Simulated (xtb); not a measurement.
C$_{3}$H$_{8}$N, charge -1, singlet, from a rough starting geometry (a state made from the parent by changing its charge); GFN2-xTB run with xtb.

Input for xtb:
```
$ xtb mol.xyz --gfn 2 --chrg -1 --opt vtight --json

# file mol.xyz
12

C     -1.06503226     0.61732765     0.45809239
C      0.02184414    -0.31123428    -0.36775564
C      1.39194039     0.10876360     0.04222913
N     -0.19251345    -1.65330581    -0.17529611
H     -0.90525912     1.71750432     0.17304712
H     -0.85833781     0.49608860     1.42711553
H     -2.00992846     0.45147374     0.11930238
H     -0.16303095     0.06969383    -1.49344208
H      1.52033147     1.15729698    -0.13022235
H      1.52114666    -0.14453925     1.02133097
H      2.11180338    -0.41513302    -0.59512477
H     -1.06336785    -1.98230610    -0.43741669
```

Q: Write the output that xtb gives for this input, abridged.

A: 
```
   ID    Z sym.   atoms
    1    6 C      1-3
    2    7 N      4
    3    1 H      5-12

           -------------------------------------------------
          |                Calculation Setup                |
           -------------------------------------------------

           -------------------------------------------------
          |                 G F N 2 - x T B                 |
           -------------------------------------------------

          ...................................................
          :                      SETUP                      :
          :.................................................:
          :  # basis functions                  24          :
          :  # atomic orbitals                  24          :
          :  # shells                           16          :
          :  # electrons                        26          :
          :  max. iterations                   250          :
          :  Hamiltonian                  GFN2-xTB          :
          :  restarted?                      false          :
          :  GBSA solvation                  false          :
          :  PC potential                    false          :
          :  electronic temp.          300.0000000     K    :
          :  accuracy                    1.0000000          :
          :  -> integral cutoff          0.2500000E+02      :
          :  -> integral neglect         0.1000000E-07      :
          :  -> SCF convergence          0.1000000E-05 Eh   :
          :  -> wf. convergence          0.1000000E-03 e    :
          :  Broyden damping             0.4000000          :
          :  net charge                         -1          :
          :  unpaired electrons                  0          :
          ...................................................

 iter      E             dE          RMSdq      gap      omega  full diag
   1    -13.6467668 -0.136468E+02  0.344E+00    9.14       0.0  T
   2    -13.7141125 -0.673457E-01  0.164E+00    7.13       1.0  T
   3    -13.7145132 -0.400742E-03  0.910E-01    7.13       1.0  T
   4    -13.7146027 -0.895041E-04  0.105E-01    7.03       1.0  T
   5    -13.7146354 -0.327160E-04  0.536E-02    7.05       1.0  T
   6    -13.7146378 -0.235596E-05  0.134E-02    7.06       2.1  T
   7    -13.7146381 -0.261008E-06  0.339E-03    7.06       8.5  T
   8    -13.7146381 -0.499879E-08  0.856E-04    7.06      33.7  T
   9    -13.7146381 -0.597083E-09  0.160E-04    7.06     180.4  T

   *** convergence criteria satisfied after 9 iterations ***

         :::::::::::::::::::::::::::::::::::::::::::::::::::::
         ::                     SUMMARY                     ::
         :::::::::::::::::::::::::::::::::::::::::::::::::::::
         :: total energy             -13.498534041912 Eh    ::
         :: gradient norm              0.187851730871 Eh/a0 ::
         :: HOMO-LUMO gap              7.059166700632 eV    ::
         ::.................................................::
         :: SCC energy               -13.714633971450 Eh    ::
         :: -> isotropic ES            0.175005305450 Eh    ::
         :: -> anisotropic ES          0.010364051060 Eh    ::
         :: -> anisotropic XC          0.011145756630 Eh    ::
         :: -> dispersion             -0.006975618208 Eh    ::
         :: repulsion energy           0.216099929538 Eh    ::
         :: add. restraining           0.000000000000 Eh    ::
         :: total charge              -1.000000000000 e     ::
         :::::::::::::::::::::::::::::::::::::::::::::::::::::

      -----------------------------------------------------------
     |                   =====================                   |
     |                        A N C O P T                        |
     |                   =====================                   |
     |               Approximate Normal Coordinate               |
     |                Rational Function Optimizer                |
      -----------------------------------------------------------
      -----------------------------------------------------------
     |                   =====================                   |
     |                        A N C O P T                        |
     |                   =====================                   |
     |               Approximate Normal Coordinate               |
     |                Rational Function Optimizer                |
      -----------------------------------------------------------

          ...................................................
          :                      SETUP                      :
          :.................................................:
          :   optimization level         verytight          :
          :   max. optcycles                   240          :
          :   ANC micro-cycles                  20          :
          :   degrees of freedom                30          :
          :.................................................:
          :   RF solver                   davidson          :
          :   write xtbopt.log                true          :
          :   linear?                        false          :
          :   energy convergence         0.1000000E-06 Eh   :
          :   grad. convergence          0.2000000E-03 Eh/α :
          :   maxmium RF displ.          1.0000000          :
          :   Hlow (freq-cutoff)         0.1000000E-01      :
          :   Hmax (freq-cutoff)         5.0000000          :
          :   S6 in model hess.         20.0000000          :
          ...................................................

generating ANC from exact Hessian ...
Using Lindh-Hessian (1995)
 Shifting diagonal of input Hessian by    1.2810650174531132E-003
 Lowest  eigenvalues of input Hessian
    0.000000    0.000000    0.000000    0.000000    0.000000    0.000000
    0.010000    0.011107    0.011900    0.018893    0.027522    0.031164
[...]
 * total energy  :   -13.4985340 Eh     change       -0.1728928E-10 Eh
 * total energy  :   -13.5187949 Eh     change       -0.2026081E-01 Eh
 * total energy  :   -13.5219318 Eh     change       -0.3136901E-02 Eh
 * total energy  :   -13.5222516 Eh     change       -0.3198106E-03 Eh
 * total energy  :   -13.5223548 Eh     change       -0.1032867E-03 Eh
 * total energy  :   -13.5223803 Eh     change       -0.2545931E-04 Eh
 * total energy  :   -13.5223923 Eh     change       -0.1202291E-04 Eh
 * total energy  :   -13.5223960 Eh     change       -0.3679100E-05 Eh
 * total energy  :   -13.5223984 Eh     change       -0.2433644E-05 Eh
 * total energy  :   -13.5223998 Eh     change       -0.1404528E-05 Eh
 * total energy  :   -13.5224010 Eh     change       -0.1140951E-05 Eh
 * total energy  :   -13.5224013 Eh     change       -0.3212459E-06 Eh
 * total energy  :   -13.5224014 Eh     change       -0.4287182E-07 Eh
   *** GEOMETRY OPTIMIZATION CONVERGED AFTER 13 ITERATIONS ***
[...]
         :: total energy             -13.522401354489 Eh    ::
         :: gradient norm              0.000085130934 Eh/a0 ::
         :: HOMO-LUMO gap              8.033384979183 eV    ::
         ::.................................................::
         :: SCC energy               -13.686774672763 Eh    ::
         :: -> isotropic ES            0.169782348067 Eh    ::
         :: -> anisotropic ES          0.013405219825 Eh    ::
         :: -> anisotropic XC          0.011932860484 Eh    ::
         :: -> dispersion             -0.006952734697 Eh    ::
         :: repulsion energy           0.164373318274 Eh    ::
         :: add. restraining           0.000000000000 Eh    ::
         :: total charge              -1.000000000000 e     ::
         :::::::::::::::::::::::::::::::::::::::::::::::::::::

           -------------------------------------------------
          |                Property Printout                |
           -------------------------------------------------

    * Orbital Energies and Occupations

         #    Occupation            Energy/Eh            Energy/eV
      -------------------------------------------------------------
         1        2.0000           -0.4095829             -11.1453
         2        2.0000           -0.3963834             -10.7861
         3        2.0000           -0.3551371              -9.6638
         4        2.0000           -0.3153389              -8.5808
         5        2.0000           -0.3055330              -8.3140
         6        2.0000           -0.2906955              -7.9102
         7        2.0000           -0.2806569              -7.6371
         8        2.0000           -0.2757194              -7.5027
         9        2.0000           -0.2443270              -6.6485
        10        2.0000           -0.2297286              -6.2512
        11        2.0000           -0.1960539              -5.3349
        12        2.0000           -0.0828350              -2.2541
        13        2.0000           -0.0281566              -0.7662 (HOMO)
        14                          0.2670648               7.2672 (LUMO)
        15                          0.2703409               7.3564
        16                          0.3103501               8.4451
        17                          0.3306160               8.9965
        18                          0.3641673               9.9095
        19                          0.3686947              10.0327
        20                          0.4029477              10.9648
        21                          0.4141067              11.2684
        22                          0.4256947              11.5837
        23                          0.4427914              12.0490
        24                          0.5859305              15.9440
      -------------------------------------------------------------
                  HL-Gap            0.2952215 Eh            8.0334 eV
             Fermi-level            0.1194541 Eh            3.2505 eV

     #   Z          covCN         q      C6AA      α(0)
     1   6 C        3.740    -0.094    22.376     6.749
     2   6 C        3.742     0.133    18.493     6.135
     3   6 C        3.758    -0.079    22.064     6.697
     4   7 N        1.777    -0.677    40.558     9.431
     5   1 H        0.924    -0.042     3.891     3.085
     6   1 H        0.925    -0.016     3.354     2.864
     7   1 H        0.924    -0.021     3.455     2.907
     8   1 H        0.895    -0.154     7.919     4.403
     9   1 H        0.924    -0.030     3.633     2.981
    10   1 H        0.925     0.002     3.028     2.721
    11   1 H        0.925     0.002     3.016     2.716
    12   1 H        0.858    -0.024     3.537     2.946

 Mol. C6AA /au·bohr⁶  :       1280.310026
 Mol. C8AA /au·bohr⁸  :      25039.776860
 Mol. α(0) /au        :         53.635623

Wiberg/Mayer (AO) data.
largest (>0.10) Wiberg bond orders for each atom

 ---------------------------------------------------------------------------
     #   Z sym  total        # sym  WBO       # sym  WBO       # sym  WBO
 ---------------------------------------------------------------------------
     1   6 C    3.968 --     6 H    0.991     7 H    0.991     5 H    0.987
                             2 C    0.898
     2   6 C    3.964 --     4 N    1.199     3 C    0.982     1 C    0.898
                             8 H    0.882
     3   6 C    3.989 --    11 H    0.990    10 H    0.989     9 H    0.988
                             2 C    0.982
     4   7 N    2.357 --     2 C    1.199    12 H    0.973
     5   1 H    0.998 --     1 C    0.987
     6   1 H    1.000 --     1 C    0.991
     7   1 H    1.000 --     1 C    0.991
     8   1 H    0.976 --     2 C    0.882
     9   1 H    0.999 --     3 C    0.988
    10   1 H    1.000 --     3 C    0.989
    11   1 H    1.000 --     3 C    0.990
    12   1 H    0.999 --     4 N    0.973
 ---------------------------------------------------------------------------

Topologies differ in total number of bonds
Writing topology from bond orders to xtbtopo.mol

molecular dipole:
                 x           y           z       tot (Debye)
 q only:        0.378       1.759       0.451
   full:        0.081       2.281       0.339       5.865
molecular quadrupole (traceless):
                xx          xy          yy          xz          yz          zz
 q only:        2.820      -0.835      -6.161       0.067      -1.230       3.341
  q+dip:        4.181       0.292      -8.544       0.349      -0.899       4.362
   full:        4.462       0.506      -8.449       0.433      -0.795       3.988

optimized geometry written to: xtbopt.xyz

           -------------------------------------------------
          | TOTAL ENERGY              -13.522401354489 Eh   |
          | GRADIENT NORM               0.000085130934 Eh/α |
          | HOMO-LUMO GAP               8.033384979183 eV   |
           -------------------------------------------------
```
